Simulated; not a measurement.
Two members of one family (C10H16 nanocrystal and its variants), computed with an electronic-structure code in the gas phase. HOMO and LUMO are taken over both spins. A negative affinity means that the extra electron isn't bound at that geometry and level; within about 0.2 eV of zero the sign isn't settled. Binding counts from free atoms in the multiplicity of their measured ground term, without zero-point energy. Sets without diffuse functions give affinities that are too small. The spins of the ions were chosen, not always searched. A dash marks a value that wasn't run or was left out as unsound. The structures are stationary points that may keep the symmetry of their start. Remarks come from the PBE and PBE0 runs and from stability tests at other levels; not every state was tested. A HOMO above zero means that the electron is unbound at that level and held by the basis, or that self-interaction error raises the level; the energy of removing that electron tells which. HOMO above LUMO (over both spins in singlets and doublets, within one spin in higher multiplets; at PBE or PBE0), or a gap under 0.15 eV within one spin, warns that the state may not be the lowest or that an electron is smeared out.

First: C10H16 (singlet, charge 0, PBE-D4/def2-SVP geometry).

Cartesian coordinates in Å:
```
C -0.918 0.940 -0.811
C -0.860 -0.879 0.935
C 0.982 0.841 0.845
C 0.796 -0.903 -0.968
C 0.064 1.778 0.033
C 0.121 -0.037 1.774
C -1.774 0.062 0.122
C -0.121 0.037 -1.775
C -0.064 -1.778 -0.033
C 1.774 -0.062 -0.123
H -1.579 1.617 -1.395
H -1.479 -1.512 1.607
H 1.688 1.447 1.452
H 1.370 -1.553 -1.663
H -0.498 2.449 0.718
H 0.674 2.432 -0.628
H -0.439 0.602 2.491
H 0.774 -0.704 2.381
H -2.369 0.702 0.810
H -2.501 -0.533 -0.473
H -0.819 -0.557 -2.404
H 0.485 0.660 -2.468
H -0.760 -2.405 -0.632
H 0.585 -2.476 0.540
H 2.415 0.560 -0.786
H 2.456 -0.728 0.449
```

```
              level  HOMO (eV)  LUMO (eV)  gap (eV)  vertical IE (eV)  vertical EA (eV)  binding per atom (eV)
    PBE-D4/def2-SVP      -6.50       0.41      6.91                 –                 –                   4.66
   PBE-D4/def2-TZVP      -6.51      -0.06      6.46              9.00             -1.52                   4.60
r2SCAN-D4/def2-TZVP      -6.74       0.57      7.31                 –                 –                   4.50
   PBE0-D4/def2-SVP      -7.81       1.26      9.06                 –                 –                   4.61
  PBE0-D4/def2-TZVP      -7.77       0.73      8.50              9.49             -1.85                   4.55
```

Remarks: gap within one spin near zero at PBE or PBE0 (+1 doublet), HOMO above zero (-1 doublet).

Second: C9H16B, B on a surface site (doublet, charge 0, PBE-D4/def2-SVP geometry; oxidised ion singlet, reduced ion singlet).

```tsv
atom	x (Å)	y (Å)	z (Å)
C1	-1.360	-0.199	-0.734
B2	0.145	-1.245	1.145
C3	0.052	1.428	0.561
C4	1.178	-0.205	-1.010
C5	-1.291	1.237	-0.170
C6	0.151	0.560	1.780
C7	-1.307	-1.194	0.429
C8	-0.183	-0.419	-1.709
C9	1.377	-1.235	0.116
C10	1.226	1.219	-0.414
H11	-2.318	-0.301	-1.293
H12	0.258	-1.895	2.183
H13	0.091	2.485	0.937
H14	1.987	-0.289	-1.769
H15	-2.137	1.420	0.526
H16	-1.378	1.979	-0.992
H17	-0.704	0.595	2.478
H18	1.132	0.529	2.291
H19	-2.160	-1.056	1.125
H20	-1.385	-2.246	0.047
H21	-0.231	-1.445	-2.134
H22	-0.278	0.282	-2.567
H23	1.406	-2.266	-0.318
H24	2.365	-1.101	0.607
H25	1.168	1.976	-1.226
H26	2.193	1.382	0.110
```

Task: Estimate the same table for the second.

Result: 
```tsv
level	HOMO (eV)	LUMO (eV)	gap (eV)	vertical IE (eV)	vertical EA (eV)	binding per atom (eV)
PBE-D4/def2-SVP	-5.54	-4.52	1.01	–	–	4.50
PBE-D4/def2-TZVP	-5.58	-4.56	1.02	8.16	2.05	4.45
r2SCAN-D4/def2-TZVP	-5.94	-4.20	1.75	–	–	4.36
PBE0-D4/def2-SVP	-6.88	-3.62	3.26	–	–	4.46
PBE0-D4/def2-TZVP	-6.88	-3.62	3.27	8.59	2.07	4.39
```

Remarks: HOMO above zero (-1 singlet).

Wall time of the runs with 26 atoms in the input: PBE-D4/def2-TZVP single point (7 runs), 4.7 to 15 s each; r2SCAN-D4/def2-TZVP single point (2 runs), 6 to 7.5 s each; PBE-D4/def2-SVP single point (2 runs), 6 to 10 s each; PBE0-D4/def2-TZVP single point (7 runs), 4.6 to 17 s each; PBE0-D4/def2-SVP single point (2 runs), 12 to 13 s each; PBE-D4/def2-SVP relaxation (2 runs), 9.5 to 49 s each. They ran on one NVIDIA H100 GPU, with 2 threads of AMD EPYC 7R13. Launch command: `dft run in.yaml --threads 2 --pin off --events-out ev --progress --plain --max-ram 32768MiB --backend cuda --devices 0, --max-vram 18GiB`. The times give a sense of scale, and aren't a controlled comparison. The hosts and some GPUs were shared with other jobs. The program was a development build.
